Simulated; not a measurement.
Reaction: CH2S (SMILES C=S) → CHS (SMILES S=[CH], doublet) + H (doublet) (the C-H bond breaks)
Each species at its own B3LYP-D3(BJ)/def2-TZVP minimum.

Total energies in hartree. Open shells are spin-unrestricted; no spin-orbit coupling. Cores are frozen in correlated methods. No relativity. Where a partner has so few electrons that a lower coupled-cluster level is exact, that level stands in. The restricted determinant of CH2S (C=S, singlet) is unstable towards broken spin symmetry in at least one set run. The UHF reference of CHS ([CH]=S, doublet) is spin-contaminated (<S^2> up to 0.26 over the pure value in the sets run).

```tsv
species	HF/cc-pV(T+d)Z	CCSD(T)/cc-pV(T+d)Z	HF/cc-pV(Q+d)Z	CCSD(T)/cc-pV(Q+d)Z	CCSDT(Q)/cc-pV(Q+d)Z
1: CH2S (SMILES C=S)	-436.55883	-436.93752	-436.56510	-436.96612	-436.96807
2: CHS (SMILES [CH]=S, doublet)	-435.93575	-436.28071	-435.94200	-436.30815	-436.31154
3: H (doublet)	-0.49981	-0.49981	-0.49995	-0.49995	-0.49995
```

### Question
Work out the bond dissociation energy (enthalpy at 298 K, B3LYP-D3(BJ) rigid-rotor harmonic-oscillator terms) in kJ/mol: take Hartree-Fock from cc-pV(Q+d)Z, extrapolate the CCSD(T) correlation energy as X^-3 (X = 3, 4), and add CCSDT(Q) - CCSD(T) in cc-pV(Q+d)Z. The further terms named in the bracket sum to -0.01060 hartree. 1 hartree = 2625.5 kJ/mol.

### Answer

Species 1: correlation (64·(-0.40102) - 27·(-0.37869))/37 = -0.41731; step -0.00195; E1 = -436.56510 + (-0.41731) + (-0.00195) = -436.98436
Species 2: correlation (64·(-0.36615) - 27·(-0.34496))/37 = -0.38161; step -0.00339; E2 = -435.94200 + (-0.38161) + (-0.00339) = -436.32700
Species 3: correlation (64·(0.00000) - 27·(0.00000))/37 = 0.00000; step +0.00000; E3 = -0.49995 + (0.00000) + (+0.00000) = -0.49995
-1·E1 +1·E2 +1·E3 -0.01060 = 0.14681 hartree = 385.5 kJ/mol.
